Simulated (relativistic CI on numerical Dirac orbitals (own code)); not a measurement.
One change at a time: Pa9+

Base calculation: Dirac-Coulomb-Breit CI, KLI orbitals optimised for each configuration, model QED, unscaled Slater integrals.

CI space (outside the closed core [Xe] 4f14): 5d10 6s2 6p2, 5d10 6s2 6p 5f, 5d10 6s 6p3, 5d10 6s2 6p 6d, 5d10 6p4, 5d10 6s2 5f 6d, 5d10 6s 6p2 6d, 5d10 6s2 6p 6f, 5d10 6s 6p 5f2, 5d10 6s 6p2 5f, 5d10 6s2 5f 7s, 5d10 6s2 6p 7s, 5d10 6p3 5f, 5d10 6s2 6p 6g, 5d10 6s 6p2 6f, 5d10 6s2 6p 7p, 5d9 6s2 6p2 5f, 5d10 6s2 5f 5g, 5d10 6p3 6d, 5d10 6s 6p2 6g, 5d10 6s 6p 6d2, 5d10 6s2 6p 5g, 5d10 6s2 6p 7d, 5d10 6s2 6d 6f, 5d10 6s 6p2 7s, 5d10 6s2 5f2, 5d10 6s 5f2 6d, 5d10 6s 5f3, 5d10 6s2 6d2, 5d10 6s 6d3, 5d10 6s 5f 6d2, 5d10 6p2 5f2, 5d10 6p 5f3, 5d10 6p 5f2 6d, 5d10 6p 5f2 6f, 5d10 6p2 6d2, 5d10 6p 5f 6d2, 5d10 6p 6d3, 5d10 6p 6d2 6f, 5d10 6s 6p 5f 6d, 5d10 6s 5f 6d 6f, 5d10 6s2 6f2, 5d10 6s 6d 6f2, 5d10 6s 5f 6f2, 5d10 6s2 5f 6f, 5d10 6s 5f2 6f, 5d10 6s2 6d 7s, 5d10 6s 6d2 7s, 5d10 6s 5f 6d 7s, 5d10 6s2 5g2, 5d10 6s 5g2 6d, 5d10 6s 5f 5g2, 5d10 6s 6p 5f 7s, 5d10 6s 5f2 7s, 5d10 6p 5f 6d 7s, 5d10 6s 5f 6f 7s, 5d10 6p 5f2 7s, 5d10 6s2 7s2, 5d10 6s 6d 7s2, 5d10 6s 5f 7s2. Double excitations out of closed p, d and f shells are left out; levels of such configurations are missing from the list, as are those of other unlisted configurations, and high levels can miss mixing partners. Some configurations lack a partner that the ground configuration has and come out too high, among them 5d9 6s2 6p2 5f, 5d10 6s 6p2 6f, 5d10 6s 6p2 6g, 5d10 6s2 6p 7s, 5d10 6s2 6p 6g.

Variants: (1) Breit term removed. Shifts of the energy above 5d10 6s2 6p2 3P_0, in cm⁻¹, for the lowest level and the first level of each name with at least 55 % of one term (blank where a level changes its place among those of its configuration and J or its character, or is not in the variant):

```csv
Level,Base,Δ(1)
5d10 6s2 6p2 3P_0,0,0
5d10 6s2 6p2 3P_1,84523,+1005
5d10 6s2 6p2 1D_2,91998,+1051
5d10 6s2 6p 5f 3G_3,164285,+2231
5d10 6s2 6p2 1S_0,203928,+2084
5d10 6s2 6p 5f 3G_5,266705,+3585
5d10 6s2 6p 5f 3D_1,269910,+3246
5d10 6s2 6p 5f 1G_4,274554,+3423
5d10 6s2 6p 5f 1D_2,283928,+3537
5d10 6s2 5f2 3H_4,343101,+4439
5d10 6s 6p3 3P°_0,345234,+1305
5d10 6s2 5f2 3H_5,347929,+4724
5d10 6s2 5f2 3F_2,349605,+4474
5d10 6s2 5f2 3H_6,352660,+4974
5d10 6s2 5f2 3F_3,353009,+4696
5d10 6s2 5f2 3F_4,353702,+4697
5d10 6s2 5f2 1D_2,366506,+4643
5d10 6s2 5f2 3P_0,368226,+4548
5d10 6s2 5f2 3P_1,370030,+4686
5d10 6s2 5f2 1I_6,370298,+4838
5d10 6s2 5f2 3P_2,373926,+4953
5d10 6s 6p2 5f 5G°_4,386725,+2591
```

At this charge transitions that keep the count of f electrons are usually good to a few per cent. Levels and lines within the n = 5 or 6 shells can be off by up to 10 % or somewhat more, and those that change n by about 2 %, since core polarisation is missing. Levels that differ in their count of f electrons can be misplaced by several ten thousand cm⁻¹, since the correlation energy of f electrons is missing or only estimated; rates across such gaps can be off by orders of magnitude.

Ionisation energy from one configuration of each of the two ions, the ground ones as tabulated or assumed: base 137.064 eV; Breit term removed 137.279 eV. The NIST ASD value (theoretical) is 137 ± 2.2 eV.

LS names give the leading component of a level, which can be under half, so a name can repeat, a term be missing and a line seem to break the LS rules.

Cost: of two timed runs behind this, the shorter took 11 s of wall time and the longer 14 s, on one thread of Arm Neoverse V1. The hosts were shared with other jobs, which can slow a run.
